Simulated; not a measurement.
The numbers below are computed, except where a source is named.
As+, configuration [Ar] 3d10 4s2 4p1.75 5s0.25 (fractional occupations, a model configuration). Code: a radial shooting solver on a logarithmic mesh with Libxc functionals. Model: Dirac Kohn-Sham, PBEsol, spin-unpolarised, spherical densities, point nucleus; open shells fill j = l - 1/2 first.

Unscreened Slater integrals over Kohn-Sham orbitals (eV). Large and small components are both included. Empty in this configuration: 4p3/2.

\begin{tabular}{lr}
integral & value \\ \hline
F0(5s1/2,5s1/2) & 4.7015 \\
F0(5s1/2,4p1/2) & 5.8618 \\
G1(5s1/2,4p1/2) & 0.57577 \\
F0(5s1/2,4s1/2) & 5.9965 \\
G0(5s1/2,4s1/2) & 0.31869 \\
F0(5s1/2,3d5/2) & 6.4164 \\
G2(5s1/2,3d5/2) & 0.17364 \\
F0(5s1/2,4p3/2) & 5.8492 \\
G1(5s1/2,4p3/2) & 0.59934 \\
F0(4p1/2,4p1/2) & 10.908 \\
F0(4p1/2,4s1/2) & 11.871 \\
G1(4p1/2,4s1/2) & 7.8174 \\
F0(4p1/2,3d5/2) & 14.226 \\
G3(4p1/2,3d5/2) & 0.90855 \\
F0(4p1/2,4p3/2) & 10.820 \\
G2(4p1/2,4p3/2) & 5.6436 \\
F0(4s1/2,4s1/2) & 13.177 \\
F0(4s1/2,3d5/2) & 16.801 \\
G2(4s1/2,3d5/2) & 1.5626 \\
F0(4s1/2,4p3/2) & 11.752 \\
G1(4s1/2,4p3/2) & 7.6606 \\
F0(3d5/2,3d5/2) & 36.994 \\
F2(3d5/2,3d5/2) & 17.393 \\
F4(3d5/2,3d5/2) & 10.876 \\
F0(3d5/2,4p3/2) & 14.014 \\
F2(3d5/2,4p3/2) & 2.7647 \\
G1(3d5/2,4p3/2) & 0.98462 \\
G3(3d5/2,4p3/2) & 0.87023 \\
F0(4p3/2,4p3/2) & 10.734 \\
F2(4p3/2,4p3/2) & 5.6032 \\
\end{tabular}

Time and hardware: the run behind this took 0.14 s of wall time on one thread (processor not recorded).
